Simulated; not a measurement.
Values are calculated unless marked as measured or tabulated.
Numerical settings for neutral curium, [Rn] 5f7 6d1 7s2. Code: a radial shooting solver on a logarithmic mesh with Libxc functionals. Model: Dirac Kohn-Sham, PBE, spin-unpolarised, spherical densities, finite nucleus; open shells fill j = l - 1/2 first; Fermi nuclear charge, rms radius 5.8153 fm. The defaults (mesh step 0.008 in ln r, mesh end at 40 bohr or more with all orbitals vanishing there, Anderson mixing 0.5 over 9 steps, residual threshold near 1e-9 with the energy settled to 1e-9 hartree or 1e-11 of itself, here a cap of 81 iterations) give E = -31339.511 hartree and 6d3/2 at -2.241 eV in 15 iterations. Run on one thread of a shared host, so times are rough (Arm Neoverse V1): 0.23 s of CPU time, 0.23 s wall, 15 iterations on 2440 mesh points. Changes against that run (0 stands for a change within the tolerance of the run):

| setting | iterations | converged | E (mhartree) | e(6d3/2) (meV) | CPU (s) |
|---|---|---|---|---|---|
| mesh step in ln r 0.08 | 2 | no | diverged | - | 0.02 |
| mesh step in ln r 0.003 | 16 | yes | 0 | 0 | 0.61 |
| mesh step in ln r 0.005 | 15 | yes | 0 | 0 | 0.36 |
| mesh end (bohr) 3 | 14 | level above zero | +4.32e+03 | +2.78e+04 | 0.16 |
| mesh end (bohr) 5 | 15 | level above zero | +309 | +4.48e+03 | 0.18 |
| residual threshold 1e-05 | 11 | yes | 0 | +0.133 | 0.2 |
| residual threshold 1e-16 | 81 | no | 0 | 0 | 0.56 |
| mixing 0.01 | 81 | no | 0 | -0.00454 | 1.1 |
| linear mixing, mixing 0.2 | 81 | no | 0 | 0 | 0.81 |
| linear mixing, mixing 1 | 81 | no | +5.85e+05 | -1.17e+06 | 5 |
| mixing history 2 | 24 | yes | 0 | 0 | 0.31 |
| iteration cap 8 | 8 | no | 0 | +3.82 | 0.13 |

Settled on a wrong energy, with an occupied level pushed above zero by the early mesh end: mesh end (bohr) 3 (+4.32 hartree); mesh end (bohr) 5 (+0.309 hartree). Apart from these: no run marked as converged misses the energy by more than 1 mhartree. A mesh that ends early acts as a hard wall.
